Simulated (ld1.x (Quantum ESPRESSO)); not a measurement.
# Yb (Z = 70): what ld1.x (Quantum ESPRESSO) 7.5 does with a changed input

Command:

```bash
ld1.x < Yb.in > Yb.out
```

Input:

```
&input
   title='Yb', zed=70., rel=1, dft='PBE', iswitch=3,
   config='[Xe] 4f14 5d0 6s2 6p0',
   nld=3, rlderiv=3.00, eminld=-6.0, emaxld=5.0, deld=0.02
 /
 &inputp
   pseudotype=2, tm=.true., lloc=1,
   nlcc=.false.,
   file_pseudopw='Yb.UPF', file_wfcaegen='ae.wfc', file_wfcncgen='nc.wfc', file_beta='beta', file_chi='chi'
 /
3
5S  1  0   2.00   0.00  1.95  1.95  0.0
5D  3  2   0.00   0.00  2.75  2.75  0.0
5P  2  1   6.00   0.00  1.65  1.65  0.0
 &test
   configts(1)='5p6 5d0 6s2 6p0'
 /
```

Output (end):

```

     s(1S/1S) =  1.000000  <r> =   0.0197  <r2> =    0.0005  r(max) =   0.0123
     s(2S/2S) =  1.000000  <r> =   0.0833  <r2> =    0.0082  r(max) =   0.0708
     s(2P/2P) =  1.000000  <r> =   0.0741  <r2> =    0.0067  r(max) =   0.0572
     s(3S/3S) =  1.000000  <r> =   0.2167  <r2> =    0.0537  r(max) =   0.1997
     s(3P/3P) =  1.000000  <r> =   0.2162  <r2> =    0.0542  r(max) =   0.1972
     s(4S/4S) =  1.000000  <r> =   0.4879  <r2> =    0.2688  r(max) =   0.4557
     s(4P/4P) =  1.000000  <r> =   0.5182  <r2> =    0.3057  r(max) =   0.4790
     s(3D/3D) =  1.000000  <r> =   0.1961  <r2> =    0.0451  r(max) =   0.1595
     s(5S/5S) =  1.000000  <r> =   1.2082  <r2> =    1.6466  r(max) =   1.0661
     s(5P/5P) =  1.000000  <r> =   1.4508  <r2> =    2.4071  r(max) =   1.2386
     s(4D/4D) =  1.000000  <r> =   0.5600  <r2> =    0.3644  r(max) =   0.4912
     s(4F/4F) =  1.000001  <r> =   0.7913  <r2> =    0.8865  r(max) =   0.4851
     s(5D/5D) =  1.000000  <r> =   3.9147  <r2> =   20.6167  r(max) =   2.1202
     s(6S/6S) =  1.000000  <r> =   3.9257  <r2> =   17.6385  r(max) =   3.2838
     s(6P/6P) =  1.000000  <r> =   5.8547  <r2> =   39.8916  r(max) =   4.6600

     ------------------------ End of All-electron run ------------------------

     --------------------- Generating NC pseudopotential ---------------------

      Generating local pot.: lloc=1, matching radius rcloc =   1.6500

      Wfc   5S  rcut= 1.967  Using Troullier-Martins method

      Wfc   5D  rcut= 2.722  Using Troullier-Martins method

       Warning: n=1, l=0 expected 0 nodes, found 1
       Setting wfc to zero for this iteration
       (This warning will only be printed once per wavefunction)

     ------------------- End of pseudopotential generation -------------------

     Computing logarithmic derivative in   2.99000

       Warning: n=2, l=1 expected 0 nodes, found 1
       Setting wfc to zero for this iteration
       (This warning will only be printed once per wavefunction)

 %%%%%%%%%%%%%%%%%%%%%%%%%%%%%%%%%%%%%%%%%%%%%%%%%%%%%%%%%%%%%%%%%%%%%%%%%%%%%%
     Error in routine run_pseudo (1):
     Errors in PS-KS equation
 %%%%%%%%%%%%%%%%%%%%%%%%%%%%%%%%%%%%%%%%%%%%%%%%%%%%%%%%%%%%%%%%%%%%%%%%%%%%%%

     stopping ...
```

Problem. This input was made by a single change from one that runs to its end. What was changed?

Solution. The change: 5s left out of the test configuration. The program stops in the test that follows the generation: "run_pseudo: Errors in PS-KS equation".

Of two timed runs behind this (1 unconverged or failed), the shorter lasted 1.3 s of wall time and the longer 4 s, on one thread (processor not recorded).
